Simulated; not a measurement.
In(AsMe3)Et3 (C₉H₂₄AsIn). Total charge 0; singlet. Geometry r2SCAN-D4/def2-SVP.

Cartesian coordinates in Å:
```
In -1.1115 -0.9946 0.2208
As 1.0056 0.9008 -0.1997
C 0.5149 2.7860 -0.3578
C 2.4015 1.0166 1.1634
C 2.1022 0.6909 -1.8039
H 1.4034 3.4116 -0.5333
H 0.0156 3.1081 0.5678
H -0.1914 2.9070 -1.1923
H 1.9421 1.2642 2.1317
H 2.8980 0.0395 1.2556
H 3.1459 1.7841 0.9016
H 2.5644 -0.3072 -1.7981
H 1.4599 0.7698 -2.6933
H 2.8877 1.4607 -1.8482
C -2.6249 0.1507 -0.9092
C -2.2607 0.3603 -2.3783
H -2.7788 1.1211 -0.4023
H -3.5888 -0.3847 -0.8271
H -3.0199 0.9424 -2.9348
H -1.3035 0.9025 -2.4953
H -2.1392 -0.5979 -2.9131
C -1.0681 -0.8445 2.4241
C -1.3743 0.5576 2.9482
H -0.0777 -1.1863 2.7770
H -1.7960 -1.5713 2.8293
H -1.3409 0.6253 4.0524
H -0.6572 1.3088 2.5670
H -2.3760 0.9032 2.6383
C -0.0682 -2.6731 -0.7658
C 1.2520 -3.0519 -0.0963
H 0.0933 -2.4080 -1.8269
H -0.7538 -3.5406 -0.7763
H 1.7716 -3.8875 -0.6032
H 1.9652 -2.2063 -0.0767
H 1.1078 -3.3574 0.9548
```

In the def2 sets In takes a core potential, while STO-3G treats all electrons; there is no spin–orbit coupling.

Task: Estimate the orbital energies around the gap (eV) with HF/STO-3G, PBE-D4/def2-SVP, PBE-D4/def2-TZVP, r2SCAN-D4/def2-TZVP, PBE0-D4/def2-TZVP.

Result: 
| orbital | HF/STO-3G | PBE-D4/def2-SVP | PBE-D4/def2-TZVP | r2SCAN-D4/def2-TZVP | PBE0-D4/def2-TZVP |
| --- | --- | --- | --- | --- | --- |
| HOMO−5 | -11.16 | -7.60 | -7.72 | -8.03 | -9.12 |
| HOMO−4 | -11.16 | -7.48 | -7.60 | -7.91 | -9.00 |
| HOMO−3 | -10.36 | -7.48 | -7.60 | -7.91 | -9.00 |
| HOMO−2 | -7.72 | -5.88 | -5.98 | -6.20 | -7.04 |
| HOMO−1 | -6.62 | -4.76 | -4.86 | -5.04 | -5.95 |
| HOMO | -6.61 | -4.75 | -4.86 | -5.04 | -5.95 |
| LUMO | 9.11 | -0.12 | -0.42 | -0.14 | 0.37 |
| LUMO+1 | 9.95 | -0.12 | -0.41 | -0.14 | 0.38 |
| LUMO+2 | 9.95 | 0.03 | -0.33 | 0.14 | 0.40 |
| LUMO+3 | 11.04 | 0.14 | -0.17 | 0.30 | 0.57 |
| LUMO+4 | 13.03 | 0.80 | 0.32 | 0.80 | 1.22 |
| LUMO+5 | 14.81 | 1.28 | 0.59 | 1.17 | 1.33 |

Time and hardware: 5 timed runs behind this (inputs of 35 atoms) needed 2.9 to 51 s of wall time each (median 24 s), on 4 threads of AMD EPYC 7R43. Among them: PBE-D4/def2-SVP single point, 9.5 s; PBE-D4/def2-TZVP single point, 24 s; r2SCAN-D4/def2-TZVP single point, 34 s; PBE0-D4/def2-TZVP single point, 51 s. Launch command: `dft run in.yaml --threads 4 --pin off --events-out ev --progress --plain --max-ram 6963MiB`. The times give a sense of scale, and aren't a controlled comparison. The hosts were shared, and the program was a development build.
